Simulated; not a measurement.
Tm+, 68 electrons, occupied as [Kr] 4d10 4f13 5s1.75 5p6 6s1 7s0.25 (fractional occupations, a model configuration). All-electron calculation, scalar-relativistic Kohn-Sham, exchange-only PBE, spin-polarised, spherical densities, point nucleus; open shells are filled with parallel spins first (spin-orbit coupling, left out, can overturn this in heavy ions). Program: a radial shooting solver on a logarithmic mesh with Libxc functionals.

Local quantities along the radius. ELF = 1/(1 + alpha^2) is the electron localisation function; alpha = (tau - tau_W)/tau_unif compares the Pauli kinetic energy density with that of the uniform gas (summed over spins); r v_xc is r times the local exchange-correlation potential of spin up (hartree bohr). tau is taken from the large components.

r (bohr),ELF,alpha,r v_xc
0.0007287,0.999,0.02304,-0.1148
0.001012,0.999,0.02360,-0.1266
0.001416,0.999,0.02503,-0.1464
0.001965,0.999,0.02768,-0.1744
0.00275,0.999,0.03249,-0.2131
0.003817,0.998,0.04084,-0.2609
0.005341,0.997,0.05686,-0.3192
0.007415,0.992,0.08881,-0.3818
0.01038,0.974,0.1643,-0.4446
0.0144,0.888,0.3550,-0.4940
0.02016,0.583,0.8455,-0.5259
0.02798,0.333,1.415,-0.5527
0.03915,0.475,1.051,-0.6682
0.05435,0.723,0.6185,-0.8270
0.07606,0.652,0.7313,-0.8973
0.1056,0.350,1.364,-0.8910
0.1477,0.565,0.8776,-1.082
0.2051,0.722,0.6203,-1.204
0.287,0.290,1.566,-1.045
0.3984,0.515,0.9698,-1.237
0.5575,0.700,0.6553,-1.375
0.7739,0.415,1.188,-1.188
1.083,0.399,1.228,-1.085
1.503,0.547,0.9097,-0.9897
2.104,0.270,1.646,-0.7587
2.92,0.149,2.388,-0.6373
4.087,0.402,1.220,-0.5426
5.673,0.026,6.075,-0.4979
7.939,0.181,2.124,-0.3887
11.02,0.969,0.1784,-0.3680
15.42,1.000,0.01974,-0.2575

On this mesh the ELF has minima near r = 0.028, 0.11, 0.34, 0.92, 2.5, 5.7 bohr, which separate the shells, and maxima near 0.064 (0.74), 0.21 (0.72), 0.56 (0.70), 1.5 (0.55), 4.1 (0.40).

Time and hardware: the run behind this needed 0.44 s of wall time on one thread (processor not recorded).
